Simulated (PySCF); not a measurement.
## Substituent effects on chemical shifts

Parent skeleton `[SiH3:1][O:2][GeH3:3]`; one hydrogen on atom 3 is replaced by X. Hydrogens on one atom are averaged.

All values are calculated (PySCF): shielding tensors at PBE0/pcSseg-1 (GIAO), coordinates at the PBE0-D3(BJ)/def2-SVP level. A single conformation, one averaged value for each set of equivalent atoms, gas phase, relativity neglected.

Chemical shifts δ = σref − σ; TMS for ²⁹Si and ¹H; ¹⁷O against H2O; ⁷³Ge vs GeMe4, all at this level.

Parent (X = H): Si1 -31.4, O2 -17.7, Ge3 -70.8, H(Si1) 5.01, H(Ge3) 5.15 ppm. Effects are Δδ = δ(X) − δ(H), positive for deshielding.

Question: Order these by the shift of Ge3, most shielded first.
A. X = C2F5
B. X = B(OH)2
C. X = N-pyrrolidinyl
D. X = NHCH3
E. X = CH2CN
F. X = CHO

Answer: F (-45.0 ppm), B (+2.0 ppm), A (+21.4 ppm), C (+47.8 ppm), E (+50.2 ppm), D (+58.9 ppm).

Experimental scales use liquid or dissolved standards, which lie at an offset from isolated H2O (liquid H2O: subtract about 36 ppm).

Timing: 9 timed runs behind this (PBE0/pcSseg-1 NMR shielding; inputs of 9 to 21 atoms) needed 11 s to 2 min of wall time each (median 29 s), on one thread of various Arm Neoverse and Intel Xeon processors. The hosts were shared with other jobs, which can slow a run.
